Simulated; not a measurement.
The radon ion Rn4+, configuration [Hg] 6p2 (the NIST ground configuration).

Calculated with a radial shooting solver on a logarithmic mesh with Libxc functionals: scalar-relativistic Kohn-Sham, LDA (Slater exchange, VWN5 correlation), spin-polarised, spherical densities, finite nucleus; open shells are filled with parallel spins first (spin-orbit coupling, left out, can overturn this in heavy ions); Fermi nuclear charge, rms radius 5.6915 fm.

Energy parts (Ry):
| part | energy |
|---|---|
| total | -47062.9718 |
| kinetic | 53912.5028 |
| electron-nucleus | -117796.0181 |
| Hartree | 17632.3941 |
| exchange-correlation | -811.8506 |

Orbitals (lengths in bohr, moments of r in powers of bohr; <r^-3> diverges for s and p1/2):
orbital  occ.  eigenvalue (Ry)  <r^-3>
1s up       1        -7241.182       -
1s down     1        -7241.177       -
2s up       1        -1321.509       -
2s down     1        -1321.507       -
2p up       3        -1122.074   35820
2p down     3        -1122.071   35820
3s up       1        -326.5380       -
3s down     1        -326.5350       -
3p up       3        -270.1182    8460
3p down     3        -270.1149    8460
3d up       5        -215.8273   994.8
3d down     5        -215.8243   994.8
4s up       1        -80.24473       -
4s down     1        -80.24002       -
4p up       3        -61.75746    2142
4p down     3        -61.75237    2142
4d up       5        -41.39720   225.6
4d down     5        -41.39163   225.6
4f up       7        -19.18960   48.03
4f down     7        -19.18364   48.04
5s up       1        -18.03558       -
5s down     1        -18.02293       -
5p up       3        -12.60712   450.8
5p down     3        -12.59241   451.3
5d up       5         -6.59699   35.14
5d down     5         -6.56814   35.44
6s up       1         -4.62728       -
6s down     1         -4.52136       -
6p up       2         -3.36754   73.23
6p down     0         -3.24675   73.84

The highest occupied level is 6p up at -45.818 eV. Summed over all electrons, <r^2> = 42.15 bohr^2, which gives a Langevin (diamagnetic) susceptibility term of -33.4 x 10^-6 cm^3/mol.

Run time: the run behind this took 0.28 s of wall time on one thread (processor not recorded).
